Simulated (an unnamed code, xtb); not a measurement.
# Isomers of C3H10SSi2 in order of energy

6 gas-phase structures of C3H10SSi2, from a drawn sample of its isomers (lower ones may exist). Each was relaxed with GFN2-xTB; where two conformers were screened, the lower at r2SCAN-D4/def2-SVP//GFN2-xTB is listed:

A. `C=CC[SiH2]S[SiH3]`, a singlet
B. `C=C(C[SiH3])S[SiH3]`, a singlet
C. `[SiH3]S[SiH2]C1CC1`, a singlet
D. `[SiH3]S[C@@H]1CC[SiH2]1`, a singlet
E. `C1C[SiH2][SiH2]SC1`, a singlet
F. `C/C([SiH3])=C\S[SiH3]`, a singlet

Which do you expect lowest at r2SCAN-D4/def2-SVP//GFN2-xTB, and how would the others follow?

Calculated order at r2SCAN-D4/def2-SVP//GFN2-xTB: E (0.0), A (20.6), C (28.7), F (109.9), D (110.4), B (118.0) kJ/mol. Less than 1 kcal/mol parts F and D, so the order within that pair means little.

Energies above the lowest of each column, in kJ/mol; the last columns are at r2SCAN-D4/def2-SVP geometries and were run for some of them only (a dash: not run or not comparable):

```json
{"structure": "E", "GFN2-xTB": "39.3", "HF/STO-3G": "0.0", "r2SCAN-D4/def2-SVP//GFN2-xTB": "0.0", "r2SCAN-D4/def2-SVP": "0.0", "CCSD(T)/def2-SVP + ΔMP2/def2-TZVPP": "3.5"}
{"structure": "A", "GFN2-xTB": "23.1", "HF/STO-3G": "154.3", "r2SCAN-D4/def2-SVP//GFN2-xTB": "20.6", "r2SCAN-D4/def2-SVP": "20.4", "CCSD(T)/def2-SVP + ΔMP2/def2-TZVPP": "0.0"}
{"structure": "C", "GFN2-xTB": "0.0", "HF/STO-3G": "127.2", "r2SCAN-D4/def2-SVP//GFN2-xTB": "28.7", "r2SCAN-D4/def2-SVP": "31.0", "CCSD(T)/def2-SVP + ΔMP2/def2-TZVPP": "25.0"}
{"structure": "F", "GFN2-xTB": "72.0", "HF/STO-3G": "199.5", "r2SCAN-D4/def2-SVP//GFN2-xTB": "109.9", "r2SCAN-D4/def2-SVP": "–", "CCSD(T)/def2-SVP + ΔMP2/def2-TZVPP": "–"}
{"structure": "D", "GFN2-xTB": "77.7", "HF/STO-3G": "129.5", "r2SCAN-D4/def2-SVP//GFN2-xTB": "110.4", "r2SCAN-D4/def2-SVP": "–", "CCSD(T)/def2-SVP + ΔMP2/def2-TZVPP": "–"}
{"structure": "B", "GFN2-xTB": "77.2", "HF/STO-3G": "216.0", "r2SCAN-D4/def2-SVP//GFN2-xTB": "118.0", "r2SCAN-D4/def2-SVP": "–", "CCSD(T)/def2-SVP + ΔMP2/def2-TZVPP": "–"}
```

CCSD(T)/def2-SVP + ΔMP2/def2-TZVPP puts A lowest of those it was run on, with E within 1 kcal/mol; GFN2-xTB picks C. CCSD(T)/def2-SVP + ΔMP2/def2-TZVPP orders those it was run on as A (0.0), E (3.5), C (25.0) kJ/mol. Less than 1 kcal/mol parts A and E, so the order within that pair means little. Flexible structures stand in one conformer each, not always the lowest. Frequencies (GFN2-xTB) were run for A, C, E alone. ΔMP2 is the change of the MP2 energy from the smaller to the larger basis.

Over these structures GFN2-xTB departs from r2SCAN-D4/def2-SVP//GFN2-xTB by 24.9 kJ/mol on average once a common shift is removed. The r2SCAN-D4/def2-SVP//GFN2-xTB energy: about 2.9 s on a shared host (unnamed code, xtb 6.7.1).

Hardware used for the timed runs behind this: 2 threads of Intel Xeon at 2.7 GHz. The machines were shared, and the unnamed code was a development build.
